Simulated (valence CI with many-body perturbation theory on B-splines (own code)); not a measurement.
## Hyperfine factors and g values of Rn⁴⁴⁺

Computed by relativistic CI+MBPT: six valence electrons over a frozen Dirac-Fock core [Kr], radial functions for each j: 7 s, 7 p, 8 d, 6 f, 4 g, 1 h, with the one-electron correlation potential Σ1 (screened to all orders), the two-electron term Σ2, the three-electron term Σ3, Breit, model QED; selected single and double excitations, second order for the rest, scaled by the run's own slope (own B-spline code, finite nucleus).

No measured spectrum was set against this ion. As an estimate, large intervals hold to a few tenths of a per cent, small ones and those within an open d or f shell to about a per cent. Among the levels kept, up to 700 cm⁻¹ of a level comes from second order outside the variational space, and about a tenth of that is noise between levels of different J, which matters for small intervals. The list stops below the first excitations out of the core. Only levels of the ground parity were solved; by the run's estimate the other parity begins above the list, which can be wrong where configurations are misplaced.

A/g_I is the dipole constant over the nuclear g factor μ/I (μ in nuclear magnetons, uniformly magnetised nucleus), B/Q the quadrupole constant per barn. Both hold the static response of the core; the bare values leave it out. Large factors of s and p1/2 electrons are usually good to 5 to 10 %; those of open d and f shells near neutrality can be off by tens of per cent, and small factors of p3/2, d and f electrons come from cancelling terms and can be off by a factor of two or in sign, in half-filled shells by more. B is blank for J = 1/2, where it vanishes, and for nearly pure S terms. Energies count from the lowest level. Levels with J = 0 are left out.

Levels are named by their leading jj configuration (3d3/2^4 stands for four electrons in 3d with j = 3/2), which in mixed levels can hold well under half, so a name can repeat and another be missing. Letters in brackets count levels of one name in rising energy.

```tsv
Level	E (cm⁻¹)	g	A/g_I (MHz)	A/g_I bare	B/Q (MHz/b)	B/Q bare
(4d3/2^4 4d5/2^2) J=4	0	1.235	16800	17500	32100	30900
(4d3/2^4 4d5/2^2) J=2	28162	1.254	16500	17300	-19700	-18900
(4d3/2^3 4d5/2^3) J=3 [a]	288220	1.338	9560	10700	-300	-385
(4d3/2^3 4d5/2^3) J=4 [a]	293750	1.185	17900	18400	29800	28900
(4d3/2^3 4d5/2^3) J=1 [a]	306610	1.257	17700	18600	-11700	-11200
(4d3/2^3 4d5/2^3) J=5	326050	1.130	22200	22500	17000	16500
(4d3/2^3 4d5/2^3) J=6	328790	1.103	25000	25200	-33700	-32700
(4d3/2^3 4d5/2^3) J=2 [a]	349940	0.992	30800	30500	-23500	-22600
(4d3/2^3 4d5/2^3) J=3 [b]	356540	1.064	27200	27200	5260	4890
(4d3/2^3 4d5/2^3) J=1 [b]	405960	1.241	10200	10900	24300	23400
(4d3/2^3 4d5/2^3) J=4 [b]	409760	1.052	28200	28100	-28600	-27700
(4d3/2^3 4d5/2^3) J=2 [b]	410660	1.122	23100	23400	44800	43200
(4d3/2^3 4d5/2^3) J=3 [c]	415020	1.061	27900	27800	-38700	-37200
(4d3/2^2 4d5/2^4) J=2 [a]	599680	1.435	945	2510	-9710	-9370
(4d3/2^2 4d5/2^4) J=4 [a]	625270	1.104	23600	23700	7450	7390
(4d3/2^2 4d5/2^4) J=3 [a]	634130	1.203	16400	17000	-11800	-11400
(4d3/2^2 4d5/2^4) J=5	642930	1.091	25600	25700	-23400	-22500
(4d3/2^2 4d5/2^4) J=6	658270	1.052	27900	27800	-32800	-31600
(4d3/2^2 4d5/2^4) J=3 [b]	665570	0.982	32000	31700	-211	-185
(4d3/2^2 4d5/2^4) J=1	670090	0.985	32400	32000	-10800	-10400
(4d3/2^2 4d5/2^4) J=4 [b]	683280	1.044	29200	29100	628	504
(4d3/2^2 4d5/2^4) J=2 [b]	685840	1.050	28400	28300	-22600	-21900
(4d3/2^2 4d5/2^4) J=2 [c]	730130	0.897	38000	37200	1670	1670
(4d3/2^2 4d5/2^4) J=4 [c]	747740	1.157	20100	20500	-36800	-35500
(4d3/2^2 4d5/2^4) J=2 [d]	809710	1.028	29000	28800	35500	34300
(4d3/2 4d5/2^5) J=1	939030	1.495	-5430	-3620	-6900	-6610
(4d3/2 4d5/2^5) J=4	988930	1.033	29200	29100	-8600	-8010
(4d3/2 4d5/2^5) J=2	1007600	1.175	19700	20100	-40600	-39300
(4d3/2 4d5/2^5) J=3	1015500	1.066	26700	26600	-35400	-34200
```

Timing: the run behind this took 17 min of wall time on one thread of Intel Xeon at 2.3 GHz. The host was shared with other jobs.
